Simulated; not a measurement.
Results of a calculation; reference values are marked as such.
Excited configurations of Cm: one electron is placed in a higher orbital outside [Rn] 5f7 7s2. The ground configuration is [Rn] 5f7 6d1 7s2. Code: a radial shooting solver on a logarithmic mesh with Libxc functionals. Model: scalar-relativistic Kohn-Sham, LDA (Slater exchange, Perdew-Wang correlation), spin-polarised, spherical densities, point nucleus; open shells are filled with parallel spins first (spin-orbit coupling, left out, can overturn this in heavy ions). Excitation = E - E(ground); binding = E(ion) - E, where the ion is the core of charge +1; n* = 1/sqrt(2 binding) in atomic units, and the quantum defect is n - n*.

outer orbital	excitation (eV)	binding (eV)	n*	quantum defect	eigenvalue (eV)	<r> (bohr)
6f	4.894	0.958	3.768	2.232	-0.453	16.22
7p	1.739	4.113	1.819	5.181	-2.208	5.239
7d	4.255	1.598	2.918	4.082	-0.787	10.67
7f	5.181	0.671	4.502	2.498	-0.385	27.43

The Delta-SCF ionisation energy is 5.852 eV (NIST Atomic Spectra Database: 5.992 eV, measured). Self-interaction in the functional shifts the binding energies and quantum defects, so they are the method's values and not measured ones. Open shells are spherical and high-spin; term and fine-structure splittings are not resolved. Spin-orbit splitting is averaged out at the scalar-relativistic level.

Run times: 6 timed runs behind this took 0.37 to 0.42 s of wall time each (median 0.37 s), on one thread (processor not recorded).
